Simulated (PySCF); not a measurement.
Lowest triplet excitation (TDA) (eV) of eight silicon and germanium compounds: TDA-PBE beside TDA-CAM-B3LYP, computed with PySCF for isolated molecules in the bases named; differences from unrounded values. The eight are the first of their class met in an unordered collection, after screening for sound electronic states; none was chosen by its value. Each molecule has one DFT geometry for both levels.

```tsv
molecule	basis	TDA-CAM-B3LYP	TDA-PBE	difference
Si(Cl)2(Me)(OH) (CH₄Cl₂OSi), SMILES C[Si](O)(Cl)Cl	def2-SVPD	7.42	6.55	-0.87
C₂H₅FOSi₂, SMILES O=C1C[SiH2][Si@@H]1F	def2-SVPD	2.44	2.14	-0.30
C₂H₄ClFSi₂, SMILES [SiH2](F)C#C[SiH2]Cl	def2-SVPD	4.41	4.35	-0.06
CH4N2OSi, SMILES N#CO[SiH2]N	def2-SVPD	6.54	5.94	-0.60
Si(F)(NHMe)(OH)2 (CH6FNO2Si), SMILES CN[Si](O)(O)F	def2-SVPD	6.13	5.04	-1.09
Ge(H)(OH)2(OMe) (CH6GeO3), SMILES C[O][GeH]([OH])[OH]	def2-SVPD	6.88	5.64	-1.24
CH₁₀FNSi₃, SMILES C[SiH2][Si@@H](N)[SiH2]F	def2-SVPD	5.02	4.18	-0.83
C₂H₉NSi, SMILES [SiH2](NC)C	def2-SVPD	5.70	5.00	-0.70
```

TDA-PBE lies below TDA-CAM-B3LYP in 8 and above it in 0 of the eight; the mean signed difference is -0.71 and the largest -1.24 eV.
